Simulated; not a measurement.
Reactions of CH6B2O (`BCBO`).

Program: an electronic-structure code. Geometries: PBE0-D4/def2-TZVP. ΔE: electronic, gas phase. CBS: MP2 limit from def2 TZ/QZ plus the TZ coupled-cluster correction, frozen cores. This one scheme is used for every species, atoms too. Open shells (•) are unrestricted, without spin–orbit coupling. Spin–orbit coupling would lower the free atoms: a little for B, C, O. Bonds to Ge are less sure, by a few kJ/mol each and by 10 to 20 or more in all where they break to atoms, as the def2 sets lack core-valence functions. Scalar relativity is left out up to krypton. One conformer a species, not always the lowest.

(1) Order these by ΔE at CCSD(T)/CBS, lowest first. (An estimate is asked.)
A. `BCBO` → 2 B• + C• + 6 H• + O•
B. `BCBO` + GeH₄ → `O[BH][GeH3]` + `BC`
C. `BCBO` + H–F → `OBF` + `BC`
D. `BCBO` + `OB1CO1` → `BOB1CO1` + `CBO`
E. `BCBO` + `CC(C)CN` → `BCBN` + `CC(C)CO`

Largest T1 diagnostic: 0.015, for `BOB1CO1`.

## Answers

(1) C (-31.3 kcal/mol), D (-25.1 kcal/mol), E (+3.1 kcal/mol), B (+7.1 kcal/mol), A (+912.6 kcal/mol).

Wall-clock times of runs on species here: PBE0-D4/def2-TZVP vibrational analysis (11 runs), 1.2 s to 4.1 min each. They ran on 2 to 4 threads of various Arm Neoverse and Intel Xeon processors (where recorded). Some shared hosts; development build.
